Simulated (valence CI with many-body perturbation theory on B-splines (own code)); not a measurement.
Results of a calculation; reference values are marked as such.
## Ni²³⁺: what the settings do

Level of theory: relativistic CI+MBPT: three valence electrons over a frozen Dirac-Fock core [He], a basis of 6 s, 6 p, 5 d, 3 f, 1 g functions for each j, with the one-electron correlation potential Σ1, the two-electron term Σ2, the three-electron term Σ3, Breit, model QED; selected CI, second order for the rest, scaled by the run's own slope (own B-spline code, finite nucleus).

No measured spectrum was set against this ion. As an estimate, levels of excited configurations hold to 0.05 to 0.15 % of their energy, terms of the ground configuration to about 0.5 %.

The reference run has the lowest level 2s2 2p 2P°_1/2 and an ionisation energy of 2130.86 eV. Its largest variational space holds 4301 state functions.

Names give the largest LS component (configuration and term), which can be under half, so a name can repeat, a term be missing and a line seem to break the LS rules; names also repeat where a configuration has a term twice.

Changed runs:
A. size limit of the variational space 10000 → 3000
B. three-electron term on → off
C. scale of Σ1 1 → 0; scale of Σ2 1 → 0; three-electron term on → off; logarithmic knot step 0.27 → 0.33
D. size limit of the variational space 10000 → 100; second order for the rest on → off (bad on purpose)

Excitation energies of the reference run in cm⁻¹, and shifts in cm⁻¹:

| Level | Reference | A | B | C | D |
| --- | --- | --- | --- | --- | --- |
| 2s2 2p 2P°_3/2 | 163939 | 0 | +4.5 | -156 | +699 |
| 2s 2p2 4P_1/2 | 457117 | 0 | -87 | +1484 | -1043 |
| 2s 2p2 4P_3/2 | 539292 | 0 | -108 | +1353 | -607 |
| 2s 2p2 4P_5/2 | 608571 | 0 | -79 | +1361 | -331 |
| 2s 2p2 2D_3/2 | 843820 | +0.1 | +226 | +2240 | +2514 |
| 2s 2p2 2D_5/2 | 884341 | +0.1 | +184 | +1950 | +2615 |
| 2s 2p2 2P_1/2 | 956377 | +0.1 | +399 | +3507 | +3119 |
| 2s 2p2 2S_1/2 | 1130390 | +0.1 | +420 | +2546 | +4100 |
| 2s 2p2 2P_3/2 | 1143820 | +0.1 | +387 | +4075 | +3180 |
| 2p3 4S°_3/2 | 1423690 | +0.1 | +299 | +5662 | +3761 |
| 2p3 2D°_3/2 | 1581930 | +0.1 | +296 | +5151 | +5772 |
| 2p3 2D°_5/2 | 1626290 | +0.1 | +286 | +5029 | +5799 |
| Ionisation energy (eV) | 2130.86 | 0 | +0.036 | -0.23 | -0.45 |

Time and hardware: 5 timed runs behind this needed 4.8 to 11 s of wall time each (median 9.7 s), on one thread of Intel Xeon Platinum 8259CL (Skylake/Cascade Lake). The hosts were shared with other jobs, which can slow a run.
